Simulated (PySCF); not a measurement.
CaCl$_{2}$, triplet, at a GFN2-xTB geometry (such geometries of metal compounds can be far from the true shape) (a higher spin typed on purpose: for a closed-shell molecule this is an excited state); WB97X/6-31G** run with PySCF.

Starting point, a job that works:

The PySCF input:
```python
from pyscf import gto, scf, dft

mol = gto.M(
    atom='''
Ca    0.43095307   -1.37044244   -0.06015462
Cl    0.64352842    1.12762644   -0.86225411
Cl   -1.15053203    0.48465879    0.93302425
''',
    basis='6-31g**',
    spin=2,
    verbose=4,
)

mf = dft.UKS(mol)
mf.xc = 'wb97x'
mf.kernel()
```

It converges to -1597.91267 Eh.

Edit:
```diff
     basis='6-31g**',
-    spin=2,
+    spin=3,
 )
```

### Question
Predict the outcome of the edited job.

### Answer
spin was given the multiplicity 2S+1, but PySCF reads 2S. The program stops before any SCF cycle: `RuntimeError: Electron number 54 and spin 3 are not consistent`.

Edit:
```diff
-Cl   -1.15053203    0.48465879    0.93302425
+Cl    0.19373031   -1.09217726    0.08882221
 ''',
```

### Question
Predict the outcome of the edited job.

### Answer
Atom 3 was placed far too close to atom 1. The run ends without an error, but with the wrong result: -1533.37439 Eh against -1597.91267 Eh for the correct input (64.54 Eh). Signs: nuclear repulsion 586.28 Eh in place of 195.11 Eh.

Edit:
```diff
 mf = dft.UKS(mol)
-mf.xc = 'wb97x'
+mf.xc_code = 'wb97x'
 mf.kernel()
```

### Question
What does the program do after this edit?

### Answer
The functional was set on a name that is no attribute, so the default LDA ran. The run ends without an error, but with the wrong result: -1593.11135 Eh against -1597.91267 Eh for the correct input (4.80 Eh). Signs: functional in use LDA,VWN in place of wb97x; <S^2> 2.00 in place of 2.01.

Edit:
```diff
 mf = dft.UKS(mol)
-mf.xc = 'wb97x'
+mf.xc = 'wb997x'
 mf.kernel()
```

### Question
Predict the outcome of the edited job.

### Answer
The functional is misspelt as wb997x. The program stops before any SCF cycle: `KeyError: "LibXCFunctional: name 'WB997X' not found."`.
